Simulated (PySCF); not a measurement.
# A survey of ¹⁵N NMR shifts

[PySCF 2.14.0 with density-fitted response routines: shieldings: GIAO PBE0/pcSseg-1; GFN2-xTB structure; fast rotation and ring inversion assumed for equivalent nuclei; no relativistic terms; in vacuum; single conformer]

Shieldings were converted by a linear fit to measured shifts: ¹⁵N (scatter 6.3 ppm rms vs CH3NO2, solution or neat liquid). A few per cent of atoms miss by over 2 rms, more outside the fitted compound classes.

(1) Give the ¹⁵N shifts of `CSc1cn[nH]n1`, `C[C@@H]1C=COC(C#N)=C1`, `N#CC[C@@H]1CC=CC1=O`.

(2) Match the shifts -44.3, -108.8, -279.5, -347.5 ppm to `C[S@@](=O)c1cc(N)co1`, `C#C[C@H](CCF)C(=O)NC`, `CC[C@@H]1OC[C@@H](C#N)[C@H]1F`, `C=N/C(C=O)=C/C#CC`.

Results:

(1) 
```tsv
compound	environment	δ (ppm)
[CH3:1][S:2][c:3]1[cH:4][n:5][nH:6][n:7]1	N5: pyridine-type nitrogen of an azole	-56.5
[CH3:1][S:2][c:3]1[cH:4][n:5][nH:6][n:7]1	N7: pyridine-type nitrogen of an azole	-78.7
[CH3:1][S:2][c:3]1[cH:4][n:5][nH:6][n:7]1	N6: pyrrole-type ring nitrogen	-156.6
C[C@@H]1C=COC(C#N)=C1	nitrile nitrogen	-101.9
N#CC[C@@H]1CC=CC1=O	nitrile nitrogen	-118.3
```

(2) -44.3: C=N/C(C=O)=C/C#CC (imine nitrogen); -108.8: CC[C@@H]1OC[C@@H](C#N)[C@H]1F (nitrile nitrogen); -279.5: C#C[C@H](CCF)C(=O)NC (amide-type nitrogen); -347.5: C[S@@](=O)c1cc(N)co1 (aniline-type nitrogen).

Cost: 7 timed runs behind this (PBE0/pcSseg-1 NMR shielding; inputs of 12 to 20 atoms) needed 26 s to 2.1 min of wall time each (median 48 s), on one thread of various Arm Neoverse and Intel Xeon processors (where recorded). Some hosts were shared, so the times are rough.
